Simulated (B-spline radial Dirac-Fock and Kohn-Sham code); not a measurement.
# 6s photoionisation of Bk near threshold

System: the free berkelium atom, 1s2 2s2 2p6 3s2 3p6 3d10 4s2 4p6 4d10 4f14 5s2 5p6 5d10 5f9 6s2 6p6 7s2. The computed 6s threshold is 62.14 eV; without correlation, outer thresholds are uncertain by 1 to 2 eV. With an open shell the threshold is an average over the terms of the final ion.

The run's input, task.json:

```json
{"items": [{
  "Z": 97,
  "q": 0,
  "cfg": [[1, 0, 2], [2, 0, 2], [2, 1, 6], [3, 0, 2], [3, 1, 6], [3, 2, 10], [4, 0, 2], [4, 1, 6], [4, 2, 10], [4, 3, 14], [5, 0, 2], [5, 1, 6], [5, 2, 10], [5, 3, 9], [6, 0, 2], [6, 1, 6], [7, 0, 2]],
  "A": 247,
  "rrms": 5.8153,
  "do": ["binding", "quiet", "photo", "scan"],
  "hv": [21.22, 40.81, 60, 80, 100, 150, 200, 300, 400, 600, 800, 1000, 1253.6, 1486.9, 2000, 2984.4, 4000, 5414.7, 6000, 8047.8, 9251.7, 12000, 15000, 17479.3, 22162.9, 30000, 40000, 59318.2, 80000, 100000, 150000, 200000]
}]}
```

Launch: `python xray_run.py task.json out`

These are calculated numbers from a radial finite-basis atomic code; the model is the independent-particle Dirac-Slater model, thresholds from Dirac-Fock. Interchannel coupling and autoionising resonances are not included, so magnitudes near threshold are approximate.

Question: How do σ and β run from threshold to 400 eV kinetic energy?

Answer: The cross section shows no minimum in this range. It is largest at the lowest energy, 0.422 Mb. β ranges from -0.83 (at 53.5 eV) to 0.97.

```
kinetic energy (eV)  σ (Mb)      β
                1.5   0.422   0.11
                1.9   0.416   0.10
                2.3   0.408   0.08
                2.9   0.398   0.07
                3.7   0.385   0.04
                4.6   0.369   0.02
                5.7   0.349  -0.02
                7.2   0.326  -0.07
                9.0   0.298  -0.13
               11.2   0.268  -0.20
               14.0   0.235  -0.30
               17.5   0.201  -0.40
               21.9   0.170  -0.52
               27.4   0.140  -0.66
               34.2   0.114  -0.76
               42.8  0.0930  -0.83
               53.5  0.0755  -0.83
               66.9  0.0615  -0.76
               83.7  0.0507  -0.60
              104.7  0.0423  -0.37
              130.9  0.0353  -0.10
              163.6  0.0292   0.15
              204.6  0.0240   0.39
              255.8  0.0196   0.60
              319.9  0.0158   0.80
              400.0  0.0126   0.97
```
